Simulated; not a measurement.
The cluster BC₇. Charge 0, multiplicity 2. Geometry PBE-D4/def2-SVP.

```xyz
8

B     0.0579   -1.3163    0.0491
C    -0.8997   -0.8403   -1.0568
C    -0.0654    1.5367   -0.5562
C     0.9811   -0.7572   -1.0471
C    -0.0696    1.5000    0.7133
C    -0.0282    0.4483    1.5888
C     0.0287   -0.8167    1.5021
C    -0.0047    0.2456   -1.1932
```

At HF/def2-TZVP the charge 0 doublet is spin-contaminated (final ⟨S²⟩ up to 3.21, 0.75 for a pure state). Another isomer (doublet) lies 3.22 eV lower at PBE0-D4/def2-TZVP; other spin states weren't run for this one.

Estimate the α-spin orbital energies around the gap (eV) with HF/def2-TZVP, LDA (SPW92)/def2-TZVP, PBE-D4/def2-TZVP, r2SCAN-D4/def2-TZVP, PBE0-D4/def2-TZVP.


```
orbital  HF/def2-TZVP  LDA (SPW92)/def2-TZVP  PBE-D4/def2-TZVP  r2SCAN-D4/def2-TZVP  PBE0-D4/def2-TZVP
 HOMO−9        -18.84                 -13.12            -12.94               -13.46             -14.70
 HOMO−8        -16.91                 -11.30            -11.12               -11.55             -12.67
 HOMO−7        -15.69                 -10.98            -10.79               -11.21             -12.37
 HOMO−6        -15.18                 -10.01             -9.82               -10.23             -11.35
 HOMO−5        -14.19                  -9.94             -9.72               -10.10             -11.20
 HOMO−4        -14.13                  -9.10             -8.94                -9.31             -10.31
 HOMO−3        -12.29                  -7.87             -7.66                -7.90              -8.75
 HOMO−2        -11.08                  -7.49             -7.28                -7.45              -8.25
 HOMO−1        -10.81                  -6.82             -6.60                -6.77              -7.71
   HOMO        -10.23                  -6.15             -6.09                -6.48              -7.36
   LUMO          1.52                  -4.74             -4.55                -4.46              -3.71
 LUMO+1          1.81                  -3.92             -3.75                -3.60              -2.70
 LUMO+2          2.66                  -3.41             -3.19                -2.99              -2.20
 LUMO+3          2.73                  -2.98             -2.75                -2.62              -1.88
 LUMO+4          3.26                  -2.22             -1.92                -1.67              -0.87
 LUMO+5          3.44                  -2.20             -1.90                -1.48              -0.80
 β HOMO        -10.06                  -6.72             -6.52                -6.68              -7.62
 β LUMO          1.23                  -5.19             -4.81                -4.52              -3.74
```

Timing: 5 timed runs behind this (inputs of 8 atoms) needed 2.5 to 25 s of wall time each (median 10 s), on 4 threads of Arm Neoverse V2. Among them: PBE-D4/def2-TZVP single point, 5.5 s; PBE0-D4/def2-TZVP single point, 17 s; r2SCAN-D4/def2-TZVP single point, 25 s. Launch command: `dft run in.yaml --threads 4 --pin off --events-out ev --progress --plain --max-ram 4787MiB`. The times give a sense of scale, and aren't a controlled comparison. The hosts were shared with other jobs. The program was a development build.
